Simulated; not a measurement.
A set of 12 reactions (redistribution), with CCSD(T)/CBS values in kJ/mol:

```csv
reaction,ΔE
`[AlH2][NH][SiH2][SiH3]` + `F[CH2][AlH][SiH3]` → `F[SiH2][NH][AlH2]` + `[SiH3][CH2][AlH][SiH3]`,-287.1
`O=C([SiH3])[SeH]` + `N=C(N)[SiH2]Cl` → `N=C([SeH])[SiH2]Cl` + `NC(=O)[SiH3]`,-18.8
`[CH3][Ta]([CH3])(=[O])[F]` + `NC[SiH2]N` → `[CH3][Ta]([NH2])(=[O])[F]` + `CC[SiH2]N`,-154.5
`FB(F)[Si](F)(F)F` + `[CH3][Zn][S][Si](Cl)(Cl)Cl` → `[CH3][Zn][S][Si](F)(F)F` + `FB(F)[Si](Cl)(Cl)Cl`,-1.0
`N[SiH2]NCO` + `N[SiH2]CBCl` → `N[SiH2]C[SiH2]N` + `OCNBCl`,-55.5
`OB[SiH]1C[SiH2]1` + `CBNC` → `CNBO` + `CB[SiH]1C[SiH2]1`,-13.9
`C=[CH][SnH3]` + `[F][SnH]([Br])[Br]` → `C=[CH][SnH2][F]` + `[Br][SnH2][Br]`,-10.3
`[CH3][AlH][C]#N` + `O=C=N[SiH3]` → `[CH3][AlH][N]=C=O` + `N#C[SiH3]`,-28.6
`CC(F)[SiH2]F` + `C#[C][GeH2][SiH3]` → `CC(F)[SiH2][SiH3]` + `C#[C][GeH2][F]`,93.8
`C[SiH2]BBr` + `[CH3][Al]([NH2])[OH]` → `CB[SiH2]C` + `[NH2][Al]([OH])[Br]`,-67.7
`CCBB[SiH3]` + `F[SiH2]S[SiH3]` → `CCBS[SiH3]` + `F[SiH2]B[SiH3]`,-0.7
`CSB(O)Cl` + `[O]1[SiH2][GaH]1` → `CSBO` + `[Cl][Ga]1[O][SiH2]1`,-28.7
```

Isolated molecules relaxed with PBE0-D4/def2-TZVP; ΔE leaves out vibrations. CBS: MP2 limit from def2 TZ/QZ plus the TZ coupled-cluster correction, frozen cores. This one scheme is used for every species. DFT in def2-TZVPP. B3LYP here is the variant with VWN-RPA as its local correlation; programs differ in this. Elements past krypton have def2 core potentials. For Br, Ga, Ge, Se, Sn, Ta outer-core shells are correlated without core-valence functions, which leaves a few kJ/mol of doubt a bond. Scalar relativity is left out up to krypton. Each species was taken in one conformer, which may not be the lowest. Close contacts that the SMILES don't draw, and that count in the energies: Cl···Zn 2.90 Å in `[CH3][Zn][S][Si](Cl)(Cl)Cl`.

Give the mean, mean absolute and largest difference (level minus CCSD(T)/CBS, kJ/mol) for: PBE0-D4, ωB97X-V, ωB97M-V, PBE, r2SCAN, PBE0, B3LYP, HF/def2-TZVPP, MP2/def2-TZVPP, SCS-MP2/def2-TZVPP, CCSD/def2-TZVPP, HF/def2-QZVPP, MP2/CBS(def2), CCSD/CBS(def2). (An estimate is asked.)

Computed: 
```csv
level,mean,mean absolute,largest
PBE0-D4,1.2,5.4,23.6
ωB97X-V,1.3,4.9,15.8
ωB97M-V,0.3,2.5,5.2
PBE,3.1,7.9,37.0
r2SCAN,0.7,4.7,11.4
PBE0,1.3,4.8,23.5
B3LYP,2.0,5.8,19.4
HF/def2-TZVPP,-0.2,10.4,47.3
MP2/def2-TZVPP,-2.3,3.2,-16.2
SCS-MP2/def2-TZVPP,-1.6,2.0,-8.2
CCSD/def2-TZVPP,-0.5,2.5,9.3
HF/def2-QZVPP,0.0,10.7,47.2
MP2/CBS(def2),-1.7,4.2,-19.6
CCSD/CBS(def2),0.2,2.1,7.9
```

The largest T1 diagnostic in the set is 0.020, for `[CH3][Ta]([NH2])(=[O])[F]` (customary mark 0.02).

CCSD(T)/CBS is a level of theory with its own doubt, and the functionals carry their triple-zeta basis error, so these figures describe this set and don't rank the functionals.

Wall-clock times of runs on species here (5 to 15 atoms): PBE0-D4/def2-TZVPP single point (48 runs), 0.65 to 8 s each on 2 to 4 threads, plus one NVIDIA H100 GPU for 3 of the runs; wB97M-V/def2-TZVPP single point (48 runs), 2.5 to 25 s each on 2 to 4 threads, plus one NVIDIA H100 GPU for 3 of the runs; MP2/def2-QZVPP single point (43 runs), 3.8 to 45 s each on 2 to 4 threads, plus one NVIDIA H100 GPU for one of the runs; PBE0-D4/def2-TZVP vibrational analysis (29 runs), 17 s to 8.5 min each on 2 to 4 threads, plus one NVIDIA H100 GPU for 2 of the runs. They ran on various AMD EPYC, Arm Neoverse and Intel Xeon processors (where recorded). Some hosts and some GPUs were shared, so the times are rough. The program was a development build.
